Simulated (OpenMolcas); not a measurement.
Pa IV: the spin-orbit constant, worked from levels

```yaml
Program: OpenMolcas
Basis: ANO-RCC-VTZP [9s8p6d4f2g1h]
Scalar_Hamiltonian: DKH2, point nucleus
Active_space: 8 electrons in 10 orbitals (RAS1 6p, at most 2 holes; RAS2 5f)
State_averaging: 2S+1 = 3 even, 21 roots; 2S+1 = 1 even, 27 roots
Spin-orbit_coupling: state interaction with AMFI integrals over the reference wave functions, term energies averaged over their components
```

Methods: RASSCF; SS-RASPT2, IPEA 0.25 Eh, imaginary shift 0.1 Eh (closed shells correlated: 6s).

**The spin-orbit constant.** For the Hund term ³H of f2, E(J) = (A/2) J(J+1) + constant and ζ = 2S·A = 2A. From J = 4 to J = 6 the energy changes by 11 A.

```tsv
Source	E(6) - E(4)	A	ζ
RASSCF	9319.9	847.3	1695
SS-RASPT2	9467.2	860.7	1721
```

All in cm-1. Both methods take the spin-orbit matrix elements from the reference wave functions, so the second can move ζ only through the term energies and any multistate remixing. Second-order mixing with other terms is absorbed into this ζ.

Term energies are means over components that CASPT2 splits; among the terms shown or strongly mixed into the levels shown the widest spread is 58 cm-1 (5f² ³H, SS-RASPT2). High states are left out of the spin-orbit mixing, so the order of close 5f levels may be wrong. Active for correlation alone: 6p; no level in the range computed is led by a configuration that opens it, so any true level of that kind is missing. Without dynamic correlation excited terms often stand tens of per cent too high (terms of higher spin than the ground term too low), and those without a measured partner can miss by more than the paired ones (holds for RASSCF). Levels of configurations outside the active space are missing.

Cost: of two timed runs behind this, the shorter needed 1.9 min of wall time and the longer 4.8 min, on one thread (processor not recorded).
